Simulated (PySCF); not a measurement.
Calculation: TPSSh-D3(BJ)/def2-TZVP // B3LYP-D3(BJ)/def2-TZVP run with PySCF. Isolated molecules, 0 K electronic values unless said otherwise. One relaxed conformer stands for a flexible species; it need not be the lowest. Excitations are Tamm–Dancoff values on a coarser integration grid. The basis has no diffuse functions, so Rydberg states are missing or too high.

Reference species (SMILES): `C(C)(=O)C#N` (neutral, multiplicity 1).

```json
{
  "S1 excitation (TDA)": "4.01 eV",
  "brightest of the four lowest singlets (TDA)": "6.68 eV",
  "T1 excitation (TDA)": "3.36 eV",
  "LUMO": "-3.02 eV"
}
```

Changed species: `CC(=O)S` (O–C–S–H torsion 0°) (X = mercapto; the reference has X = cyano).

Question: What does the change do to the S1 excitation (TDA), brightest of the four lowest singlets (TDA), T1 excitation (TDA) and LUMO?

Answer: the S1 excitation (TDA) increases by 0.84 eV, to 4.85 eV; the brightest of the four lowest singlets (TDA) decreases by 0.13 eV, to 6.55 eV; the T1 excitation (TDA) rises by 0.90 eV, to 4.26 eV; the LUMO goes up by 1.83 eV, to -1.19 eV.
